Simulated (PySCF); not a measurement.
C₈H₁₀NO (charge -1).
Bonds: C1–N2, N2–C3, N2–C4, C4–C5 (aromatic), C5–C6 (aromatic), C6–C7 (aromatic), C7–C8 (aromatic), C8–C9 (aromatic), C9–O10, C4–C9 (aromatic). Hydrogens: H11, H12, H13 on C1; H14, H15, H16 on C3; H17 on C5; H18 on C6; H19 on C7; H20 on C8.

Torsions of this conformer, `[CH3:1][N:2]([CH3:3])[c:4]1[cH:5][cH:6][cH:7][cH:8][c:9]1[O-:10]`: C1–N2–C4–C5 116°.

The closed-shell ground state was solved at several levels (PySCF, density fitting, gas phase, non-relativistic). Geometry: PBE0-D3(BJ)/def2-SVP; no solvent, vibrations or thermal averaging. The geometry's basis has no diffuse functions, a weakness for an anion. No diffuse functions stand in pcSseg-1, which bears on an anion's orbital energies.

```json
{"level": "CAM-B3LYP/def2-SVPD", "basis functions": "283", "total energy (Eh)": "-440.3460", "HOMO (eV)": "-1.84", "LUMO (eV)": "4.72", "gap (eV)": "6.56"}
{"level": "wB97X-D/pcSseg-1", "basis functions": "220", "total energy (Eh)": "-440.6618", "HOMO (eV)": "-2.20", "LUMO (eV)": "6.33", "gap (eV)": "8.53"}
```

Task: What might PBE0/pcSseg-1 (220 basis functions) give for the same quantities?

Result: Total energy -440.3015 Eh, HOMO -0.51 eV, LUMO 4.61 eV, gap 5.12 eV.

Task: Over all these levels, which gives the widest orbital gap and which the narrowest?

Result: wB97X-D/pcSseg-1 (range-separated hybrid) has the widest, 8.53 eV, and PBE0/pcSseg-1 (global hybrid, 25 % exact exchange) the narrowest, 5.12 eV. The two share the basis. From the narrowest to the widest the HOMO moves by -1.69 eV and the LUMO by +1.72 eV.

Note: wB97X-D ran without an empirical dispersion term, which enters the total energy and its gradient alone.

Wall-clock times with 20 atoms in the input: PBE0/pcSseg-1 NMR shielding, 88 s; wB97X-D/pcSseg-1 NMR shielding, 1.7 min; TDDFT CAM-B3LYP/def2-SVPD, 11 min. They ran on one thread (processor not recorded). Each time covers all that its run computed.
